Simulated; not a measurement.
Nb(vinyl)4 (C8H12Nb): single points at one geometry.

```yaml
crystal:
  periodic: [false, false, false]
  atoms:
    - {symbol: Nb, position_ang: [0.000018, 0.052177, -0.000074]}
    - {symbol: C, position_ang: [-0.037289, -0.122701, 2.096298]}
    - {symbol: C, position_ang: [0.979484, -0.678781, 2.785471]}
    - {symbol: H, position_ang: [-0.903096, 0.249233, 2.668742]}
    - {symbol: H, position_ang: [1.876941, -1.072319, 2.290773]}
    - {symbol: H, position_ang: [0.976671, -0.763304, 3.880480]}
    - {symbol: C, position_ang: [1.983509, 0.166483, -0.676407]}
    - {symbol: C, position_ang: [3.068004, 0.498888, 0.052729]}
    - {symbol: H, position_ang: [2.136062, -0.027560, -1.753190]}
    - {symbol: H, position_ang: [3.006642, 0.709474, 1.127593]}
    - {symbol: H, position_ang: [4.072509, 0.572186, -0.384345]}
    - {symbol: C, position_ang: [-1.049384, 1.775721, -0.593322]}
    - {symbol: C, position_ang: [-2.360841, 1.755558, -0.905232]}
    - {symbol: H, position_ang: [-0.525669, 2.745349, -0.637691]}
    - {symbol: H, position_ang: [-2.952958, 0.831457, -0.885789]}
    - {symbol: H, position_ang: [-2.912123, 2.656716, -1.205821]}
    - {symbol: C, position_ang: [-0.887216, -1.656216, -0.838011]}
    - {symbol: C, position_ang: [-1.706878, -1.683072, -1.908555]}
    - {symbol: H, position_ang: [-0.633216, -2.622306, -0.367525]}
    - {symbol: H, position_ang: [-2.006473, -0.770325, -2.438390]}
    - {symbol: H, position_ang: [-2.124699, -2.616669, -2.307713]}
basis:
  gaussian: {orbitals: def2-SVP, initial_orbitals: start.molden}
magnetization: {spin_polarized: true, initial_magnetization: 1}
hamiltonian: {xc: pbe0, dispersion: d4}
scf: {omitted_lower_state_checks: [starts]}
output: {orbitals: {seedname: orbitals}}
```

The file start.molden holds the orbitals of an earlier run on this structure, at another level or in another basis.

```sh
$ dft run in.yaml --threads 4 --pin off --events-out ev --progress --plain --max-ram 6963MiB
```

Output, abridged:

```
Functional definition: PBE0
2282 factors; their error is unknown
mean field evaluation 1: about -10020.4944 eV, gradient 5.3e0 eV
mean field evaluation 2: about -10020.6265 eV, gradient 1.1e-1 eV
mean field evaluation 4: about -10020.5990 eV, gradient 5.8e-4 eV
mean field evaluation 8: about -10020.5990 eV, gradient 1.6e-5 eV
mean field -10020.59900984 eV, -368.2502214057 hartree, gradient 1.3e-5 eV, S^2 0.774630; 0 other end points of the search recorded, 0 dependent functions left out
reference -10020.59906330 eV, -368.2502233702 hartree; 37, 36 occupied and 166, 167 virtual orbitals, 2282 factors
Total energy: -10021.06842809 eV, -368.2674722082 hartree
Checks for a lower state left out: starts
```

It took 16 s on 4 threads of Arm Neoverse V2 on a shared host, peak host memory 1 GiB.

Geometry: PBE0-D4/def2-SVP.

In the def2 sets Nb takes a core potential; there is no spin–orbit coupling.
